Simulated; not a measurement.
A structure drawn as `BC(C=O)[SiH2]Cl`, with this starting geometry:

```xyz
12

B    -1.3426    0.6061   -0.8896
C    -0.4238   -0.1331    0.2482
C    -0.1167   -1.5206   -0.1666
O     0.4913   -1.8495   -1.2315
Si    1.1821    0.8116    0.5300
Cl    2.2898   -0.1441    2.0519
H    -1.6344    0.0742   -1.8533
H    -1.6741    1.6867   -0.6272
H    -1.0268   -0.1756    1.2273
H    -0.5106   -2.3788    0.4321
H     0.8305    2.1887    0.9787
H     1.9352    0.8343   -0.6999
```

Charge 0, multiplicity 1.

Task: Does it keep its bonds when the program relaxes it at PBE-D4/def2-SVP and then PBE0-D4/def2-TZVP?

Result: Yes, every drawn bond is still there and no new one forms.

Task: Give the relaxed structure. (Estimate.)

Result: The calculation gave: 
Z-matrix (Å, degrees):
```
C
C 1 1.500
B 1 1.547 2 116.1
Si 1 1.898 2 107.9 3 -117.8
H 1 1.098 2 112.2 3 131.0
O 2 1.200 1 124.2 3 49.8
H 2 1.110 1 115.0 3 -130.3
H 3 1.196 1 119.1 2 163.4
H 3 1.192 1 120.4 2 -18.5
Cl 4 2.053 1 107.9 2 -54.8
H 4 1.479 1 109.1 2 -171.8
H 4 1.476 1 111.5 2 64.1
```
No frequency check was run.

Atoms count as bonded under 1.1 times the sum of their covalent radii (H–H under 0.85 Å, pairs among N, O and F under 1.55 Å), and a drawn bond as lost past 1.3 times.

Wall-clock time of a run on this molecule (12 atoms): PBE0-D4/def2-TZVP relaxation, 72 s. It ran on 4 threads of Arm Neoverse V1. The host was shared, so the time is rough. The program was a development build.
